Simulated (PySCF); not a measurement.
Isomers of C3H8Si2. Gas-phase values, no solvent. One relaxed conformer stands for each flexible species; it need not be the lowest. Strings in code marks are SMILES.

The numbers are results of ωB97X-D3(BJ)/def2-TZVP // B3LYP-D3(BJ)/def2-TZVP in PySCF 2.14.0, not measurements. All candidates: neutral, multiplicity 1. Excitations are Tamm–Dancoff values on a coarser integration grid. The basis has no diffuse functions, so Rydberg states are missing or too high.

```
Quantity                Value
-------------------  --------
T1 excitation (TDA)   2.72 eV
S1 excitation (TDA)   4.03 eV
HOMO                 -8.40 eV
```

Q: Name which member has these values.
A. `[SiH2]=C=CC[SiH3]`
B. `CC1=C[Si@@H]1[SiH3]`
C. `C[SiH2]C=C=[SiH2]`

A: A, `[SiH2]=C=CC[SiH3]`. The others give `CC1=C[Si@@H]1[SiH3]`: 4.89 eV, 5.64 eV, -9.50 eV; `C[SiH2]C=C=[SiH2]`: 2.54 eV, 3.51 eV, -8.21 eV
